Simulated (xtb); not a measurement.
Species: C5H4FN, SMILES `Fc1ccncc1` (charge 0, multiplicity 1).

Question: Give a relaxed geometry from GFN2-xTB (xtb).

Answer: The relaxation ends at a planar minimum with no imaginary frequencies (the ring is rigid, so there is a single conformer).
Z-matrix (Å, degrees):
```
C
F 1 1.3446
C 1 1.3841 2 119.63
H 3 1.0775 1 120.94 2 0.00
C 1 1.3841 2 119.63 3 180.00
H 5 1.0775 1 120.94 2 0.00
C 5 1.3871 6 122.24 1 -180.00
N 7 1.3207 5 123.59 6 180.00
C 8 1.3207 7 118.46 5 0.00
H 7 1.0815 8 115.68 9 180.00
H 9 1.0815 8 115.68 7 180.00
```
